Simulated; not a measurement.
`FC[S][SnH2][Cl]` and `CSCF` differ in one atom or group.

PBE0-D4/def2-TZVP geometries, multiplicity 1. Each molecule was computed in one conformer, which needn't be the lowest.

Elements past krypton have def2 core potentials.

```tsv
property	`FC[S][SnH2][Cl]`
HOMO–LUMO gap (ωB97M-V/def2-TZVPP) / eV	10.47
LUMO energy (PBE0/def2-TZVPP) / eV	-1.23
HOMO energy (ωB97M-V/def2-TZVPP) / eV	-9.86
size of the dipole moment (B3LYP/def2-TZVPP) / D	1.19
LUMO energy (PBE/def2-TZVPP) / eV	-2.11
size of the dipole moment (ωB97M-V/def2-TZVPP) / D	1.23
```

**Question.** What does the change do to each property? (Estimate.)

**Answer.** The calculation gave: 
```json
{"property": "HOMO–LUMO gap (ωB97M-V/def2-TZVPP) / eV", "`CSCF`": "11.78", "shift": "1.31"}
{"property": "LUMO energy (PBE0/def2-TZVPP) / eV", "`CSCF`": "0.79", "shift": "2.02"}
{"property": "HOMO energy (ωB97M-V/def2-TZVPP) / eV", "`CSCF`": "-9.16", "shift": "0.70"}
{"property": "size of the dipole moment (B3LYP/def2-TZVPP) / D", "`CSCF`": "1.71", "shift": "0.52"}
{"property": "LUMO energy (PBE/def2-TZVPP) / eV", "`CSCF`": "-0.19", "shift": "1.92"}
{"property": "size of the dipole moment (ωB97M-V/def2-TZVPP) / D", "`CSCF`": "1.71", "shift": "0.48"}
```

With PBE0 the HOMO rises by 0.74 eV and the LUMO rises by 2.02 eV, so the gap widens by about 1.28 eV. PBE moves the HOMO by 0.75 eV and ωB97M-V by 0.70 eV. Dipoles are sizes alone; their direction can turn.

B3LYP here is the variant with VWN-RPA as its local correlation; programs differ in this.

Positive LUMOs are unbound, so they and the gaps depend on the basis.

Wall-clock times of runs on species here (9 atoms): PBE0-D4/def2-TZVPP single point (2 runs), 3.5 to 7 s each on 2 to 4 threads; B97M-V/def2-TZVPP single point, 13 s on 2 threads; wB97M-V/def2-TZVPP single point (2 runs), 13 to 23 s each on 2 to 4 threads; PBE0-D4/def2-TZVP relaxation (2 runs), 25 to 91 s each on 2 to 4 threads; PBE0-D4/def2-TZVP vibrational analysis, 2.3 min on 2 threads. They ran on Arm Neoverse N1 or Arm Neoverse V1. The hosts were shared with other jobs. The program was a development build.
